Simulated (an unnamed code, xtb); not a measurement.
# Relative energy of two structures of C4H5BO

We compare I, `BC#CCC=O`, a singlet, with II, a singlet given by its coordinates. Both are isolated molecules in the gas phase, relaxed with PBE0-D3(BJ)/def2-SVP; the shapes shown needn't be the lowest conformers.

I (Å):

| atom | x (Å) | y (Å) | z (Å) |
| --- | --- | --- | --- |
| C | -0.0128 | 1.3397 | -0.3130 |
| C | 0.1102 | 0.3584 | 0.4085 |
| C | 0.2738 | -0.8314 | 1.2161 |
| C | 0.6651 | -2.0710 | 0.4215 |
| B | -0.1709 | 2.5524 | -1.1866 |
| O | 0.3359 | -3.1772 | 0.7372 |
| H | -0.8477 | 3.4807 | -0.8151 |
| H | 0.3785 | 2.6009 | -2.2608 |
| H | 1.0939 | -0.6535 | 1.9392 |
| H | -0.6204 | -1.0628 | 1.8176 |
| H | 1.3042 | -1.8699 | -0.4755 |

II (Å):

```yaml
atoms:
  - { symbol: C, position_ang: [0.3418, 0.2259, -0.5668] }
  - { symbol: C, position_ang: [0.4364, -0.2724, 0.7317] }
  - { symbol: C, position_ang: [1.3365, -0.6446, 1.5265] }
  - { symbol: C, position_ang: [0.1730, 1.6935, -0.7791] }
  - { symbol: B, position_ang: [1.9761, -0.1849, -0.0461] }
  - { symbol: O, position_ang: [-0.2392, 2.1668, -1.8013] }
  - { symbol: H, position_ang: [2.3537, -1.1476, -0.6697] }
  - { symbol: H, position_ang: [2.6247, 0.8301, 0.0796] }
  - { symbol: H, position_ang: [-0.0581, -0.4158, -1.3587] }
  - { symbol: H, position_ang: [1.6924, -0.9994, 2.4827] }
  - { symbol: H, position_ang: [0.4849, 2.3236, 0.0911] }
```

Close contacts (Å): C1–C2 1.39, C1–C4 1.49, C1–B5 1.76, C2–C3 1.26, C2–B5 1.73, C3–B5 1.76, C4–O6 1.20, C1–H9 1.09, C3–H10 1.08, C4–H11 1.12, B5–H7 1.21, B5–H8 1.21.

Problem. Estimate E(II) − E(I) at the level CCSD(T)/def2-SVP + ΔMP2/def2-TZVPP.

Solution. Calculated at CCSD(T)/def2-SVP + ΔMP2/def2-TZVPP: E(II) − E(I) = +10.2 kcal/mol, so structure I lies lower.

The same difference at several levels:

```csv
level,geometry,E(II) − E(I) (kcal/mol),departure from the last row (kcal/mol),"job, with rough time for the two"
PBE0-D3(BJ)/def2-SVP,PBE0-D3(BJ)/def2-SVP,+6.0,−4.3,"optimisation, 2 min"
HF/def2-SVP,PBE0-D3(BJ)/def2-SVP,+26.5,+16.3,part of the CCSD(T) run
MP2/def2-SVP,PBE0-D3(BJ)/def2-SVP,+7.4,−2.8,part of the CCSD(T) run
CCSD(T)/def2-SVP,PBE0-D3(BJ)/def2-SVP,+10.3,0.0,single point
CCSD(T)/def2-SVP + ΔMP2/def2-TZVPP,PBE0-D3(BJ)/def2-SVP,+10.2,,"single point, 40 s"
```

None of the levels shown reverses the order. The largest departure from CCSD(T)/def2-SVP + ΔMP2/def2-TZVPP is that of HF/def2-SVP, 16.3 kcal/mol. Levels run at GFN2-xTB geometries aren't shown. The last row adds to CCSD(T) the change of the MP2 difference between the two basis sets, here 0.0 kcal/mol.

With harmonic frequencies from PBE0-D3(BJ)/def2-SVP (ideal gas, rigid rotor, one conformer each, 298.15 K, 1 atm): the zero-point term adds +0.8 kcal/mol; ΔH is +10.3 and ΔG +12.6 kcal/mol.

The correlated steps freeze 6 core orbitals. Codes used: unnamed code; the last row on 2 threads of Intel(R) Xeon(R) Platinum 8259CL CPU @ 2.50GHz (Skylake/Cascade Lake) on a shared host.
